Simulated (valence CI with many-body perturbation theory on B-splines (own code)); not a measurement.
Results of a calculation; reference values are marked as such.
**Md XXXI: what the settings do**

Method: relativistic CI+MBPT: three valence electrons over a frozen Dirac-Fock core [Xe] 4f14, radial functions for each j: 6 s, 6 p, 5 d, 5 f, 1 g, with the one-electron correlation potential Σ1, the two-electron term Σ2, the three-electron term Σ3, Breit, model QED; selected CI, second order for the rest, scaled by the run's own slope (own B-spline code, finite nucleus).

The last digits are not significant, and no measured levels were compared; by estimate large intervals hold to a few tenths of a per cent, small ones and those within an open d or f shell to about a per cent. Only levels of the ground parity were solved; by the run's estimate the other parity begins above the list, which can be wrong where configurations are misplaced.

The reference run has the lowest level (5d3/2^3) J=3/2 and an ionisation energy of 921.704 eV. Its largest variational space holds 2313 state functions.

Levels are named by their leading jj configuration (3d3/2^4 stands for four electrons in 3d with j = 3/2), which in mixed levels can hold well under half, so a name can repeat and another be missing. Letters in brackets count levels of one name in rising energy.

Changed runs:
A. screening of Σ1 on → off
B. scale of Σ1 1 → 0
C. core polarisation of operators on → off
D. Davidson tolerance 2e-05 → 0.03 (bad on purpose)

Excitation energies of the reference run in cm⁻¹, and shifts in cm⁻¹:

```
                    Level  Reference       A       B  C     D
(5d3/2^2 5d5/2) J=5/2 [a]     147636    +459   -1556  0     0
    (5d3/2^2 5d5/2) J=3/2     159498    +452   -1538  0     0
    (5d3/2^2 5d5/2) J=7/2     170640    +465   -1583  0     0
    (5d3/2^2 5d5/2) J=9/2     171237    +459   -1564  0     0
    (5d3/2^2 5d5/2) J=1/2     171237    +454   -1551  0     0
(5d3/2^2 5d5/2) J=5/2 [b]     220030    +467   -1611  0     0
(5d3/2 5d5/2^2) J=7/2 [a]     315107    +911   -3095  0     0
    (5d3/2 5d5/2^2) J=9/2     326247    +919   -3126  0     0
(5d3/2 5d5/2^2) J=3/2 [a]     334656    +911   -3104  0     0
    (5d3/2 5d5/2^2) J=1/2     340925    +912   -3113  0     0
(5d3/2 5d5/2^2) J=5/2 [a]     342764    +902   -3076  0  +0.1
   (5d3/2 5d5/2^2) J=11/2     347021    +918   -3130  0     0
   Ionisation energy (eV)    921.704  +0.321  -2.483  0     0
```

No effect on these energies: C.

Cost: 5 timed runs behind this took 31 to 36 s of wall time each (median 35 s), on one thread of Intel Xeon 6975P-C (Granite Rapids). The hosts were shared with other jobs, which can slow a run.
